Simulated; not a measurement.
Consider the redistribution: `C=C[SiH2]N[SiH3]` + `B[S][AlH2]` → `C=C[SiH2][S][AlH2]` + `BN[SiH3]`.

Computed with an electronic-structure code on PBE0-D4/def2-TZVP structures; ΔE is electronic, products minus reactants. CCSD(T)/CBS adds triple-zeta CCSD(T) − MP2 to the extrapolated MP2 energy (def2 sets, frozen cores). Functionals use def2-TZVPP. One conformer a species, not always the lowest.

| level | ΔE (kcal/mol) | difference from CCSD(T)/CBS |
| --- | --- | --- |
| PBE-D4 | -17.0 | -1.7 |
| PBE0-D4 | -16.6 | -1.3 |
| PBE0 | -15.9 | -0.6 |
| HF/def2-TZVPP | -13.2 | 2.1 |
| MP2/def2-TZVPP | -15.3 | 0.0 |
| SCS-MP2/def2-TZVPP | -14.7 | 0.6 |
| HF/def2-QZVPP | -13.0 | 2.3 |
| MP2/def2-QZVPP | -15.5 | -0.2 |
| HF/CBS(def2) | -13.0 | 2.3 |
| MP2/CBS(def2) | -15.7 | -0.4 |
| CCSD(T)/CBS | -15.3 | 0 |

Largest T1 diagnostic among the species: 0.014.

In def2-TZVPP, CCSD(T) changes the Hartree–Fock value by −1.7 kcal/mol (the triples alone add −0.4 kcal/mol) and MP2 changes it by −2.1 kcal/mol. The D4 term adds −1.2 kcal/mol with B3LYP and −0.7 kcal/mol with PBE0; it sums over pairs of atoms, weighted by their polarisabilities, and B3LYP, whose exchange is more repulsive, gets the larger term.

B3LYP here is the variant with VWN-RPA as its local correlation; programs differ in this.

CCSD(T)/CBS has its own doubt, a few kJ/mol and more with outer-core shells, so smaller differences from it don't rank the levels.

Wall times of runs on species here (7 to 14 atoms): PBE-D4/def2-TZVPP single point (4 runs), 1.1 to 3.4 s each; MP2/def2-QZVPP single point (4 runs), 6 to 30 s each; PBE0-D4/def2-TZVP relaxation (4 runs), 9 to 72 s each; CCSD(T)/def2-TZVPP single point (4 runs), 13 s to 11 min each. They ran on 2 to 4 threads of Arm Neoverse V1 or Arm Neoverse V2. The hosts were shared, so the times are rough. The program was a development build.
